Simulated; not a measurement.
Species: neutral oganesson. Configuration: [Rn] 5f14 6d9 7s2 7p6 6f1 (a chosen configuration; the ground configuration is not known). Calculated with a radial shooting solver on a logarithmic mesh with Libxc functionals: Dirac Kohn-Sham, PBE, spin-unpolarised, spherical densities, point nucleus; open shells are shared between the two j in proportion to 2j + 1.

Spin-orbit splittings of the eigenvalues, e(l+1/2) - e(l-1/2), with zeta = 2 splitting/(2l+1) and mean radii in bohr:

shell  occ.  splitting (eV)  zeta (eV)  <r> j=l-1/2  <r> j=l+1/2
2p        6           14960       9974      0.02723      0.04196
3p        6            3659       2439      0.08837       0.1147
3d       10           568.9      227.6      0.09744       0.1042
4p        6            1062      707.8       0.2019       0.2493
4d       10           157.6      63.04       0.2401       0.2519
4f       14           47.16      13.47       0.2307       0.2362
5p        6           316.0      210.7       0.4103       0.5000
5d       10           42.05      16.82       0.5223       0.5469
5f       14           9.781      2.794       0.6061       0.6201
6p        6           76.07      50.71       0.8417        1.051
6d        9           7.171      2.868        1.247        1.323
6f        1       0.0008779  0.0002508        16.72        16.77
7p        6           10.98      7.321        1.994        2.683
7d        0          0.3085     0.1234        4.798        5.278

The calculation behind this took 0.37 s on one thread (processor not recorded).
